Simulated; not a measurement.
Cl3Te, doublet, at a GFN2-xTB geometry (the spin is typed, not shown lowest) (core potentials on Te); the program with BLYP/def2-SVP.

A correct input:

Here is a job for the program.
Input:
```yaml
crystal:
  periodic: [false, false, false]
  atoms:
    - {symbol: Te, position_ang: [0.24251408, 0.09021167, 0.37458785]}
    - {symbol: Cl, position_ang: [2.09821989, -0.02188028, -1.22814728]}
    - {symbol: Cl, position_ang: [-1.70711670, -0.93683014, 1.45583415]}
    - {symbol: Cl, position_ang: [-1.13291096, 0.68276885, -1.37348501]}
basis:
  gaussian:
    orbitals: def2-SVP
hamiltonian:
  xc: blyp
magnetization: {spin_polarized: true, initial_magnetization: 1}
```

It converges to -1648.14484 Eh.

Edit:
```diff
   xc: blyp
+total_charge: 1
 magnetization: {spin_polarized: true, initial_magnetization: 1}
```

### Question
Predict the outcome of the edited job.

### Answer
The charge was typed as 1. The program stops before any SCF cycle: `Error: a molecule whose nuclei and cores have a total charge of 75 cannot have a net charge of 1 together with 1 unpaired electrons`.

Edit:
```diff
 magnetization: {spin_polarized: true, initial_magnetization: 1}
+total_charge: 0.5
```

### Question
Predict the outcome of the edited job.

### Answer
The charge isn't a whole number. The program stops before any SCF cycle: `Error: invalid value for 'total_charge': a molecule in open space takes a whole number`.

Edit:
Input:
```diff
   gaussian:
-    orbitals: def2-SVP
+  orbitals: def2-SVP
 hamiltonian:
```

### Question
What happens when this is run?

### Answer
The block under gaussian lost its indent. The program stops before any SCF cycle: `Error: YAML parse error: error: line 9 column 11: 'gaussian:' is empty; name the basis at 'orbitals', or remove the key`.

Edit:
```diff
 magnetization: {spin_polarized: true, initial_magnetization: 1}
+accuracy: tight
```

### Question
What does the program do after this edit?

### Answer
accuracy has a value that isn't offered. The program stops before any SCF cycle: `Error: YAML parse error: error: line 14 column 1: unknown variant 'tight', expected one of low, medium, high`.
